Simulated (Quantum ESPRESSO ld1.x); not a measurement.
Np66+, 27 electrons, occupied as [Ar] 3d9. Method: Dirac Kohn-Sham, LDA (Slater exchange, Perdew-Zunger correlation), spin-unpolarised, spherical densities, point nucleus; open shells are shared between the two j in proportion to 2j + 1; computed with ld1.x of Quantum ESPRESSO 7.5.

Unscreened Slater integrals over Kohn-Sham orbitals (eV). Large and small components are both included. Empty in this configuration: 4p1/2, 4p3/2, 4s1/2.

integral,value
"F0(4p3/2,4p3/2)",83.292
"F2(4p3/2,4p3/2)",42.563
"F0(4p3/2,4p1/2)",86.587
"G2(4p3/2,4p1/2)",41.683
"F0(4p3/2,4s1/2)",85.666
"G1(4p3/2,4s1/2)",55.884
"F0(4p3/2,3d5/2)",105.21
"F2(4p3/2,3d5/2)",31.572
"G1(4p3/2,3d5/2)",10.041
"G3(4p3/2,3d5/2)",10.318
"F0(4p3/2,3d3/2)",106.05
"F2(4p3/2,3d3/2)",30.854
"G1(4p3/2,3d3/2)",10.018
"G3(4p3/2,3d3/2)",10.067
"F0(4p1/2,4p1/2)",90.585
"F0(4p1/2,4s1/2)",89.425
"G1(4p1/2,4s1/2)",58.393
"F0(4p1/2,3d5/2)",112.40
"G3(4p1/2,3d5/2)",11.717
"F0(4p1/2,3d3/2)",113.38
"G1(4p1/2,3d3/2)",11.478
"F0(4s1/2,4s1/2)",88.421
"F0(4s1/2,3d5/2)",109.87
"G2(4s1/2,3d5/2)",11.042
"F0(4s1/2,3d3/2)",110.73
"G2(4s1/2,3d3/2)",10.827
"F0(3d5/2,3d5/2)",185.14
"F2(3d5/2,3d5/2)",95.555
"F4(3d5/2,3d5/2)",61.774
"F0(3d5/2,3d3/2)",188.61
"F2(3d5/2,3d3/2)",96.561
"G2(3d5/2,3d3/2)",93.517
"G4(3d5/2,3d3/2)",60.409
"F0(3d3/2,3d3/2)",192.37
"F2(3d3/2,3d3/2)",97.912

Timing: the run behind this needed 0.84 s on one thread (processor not recorded).
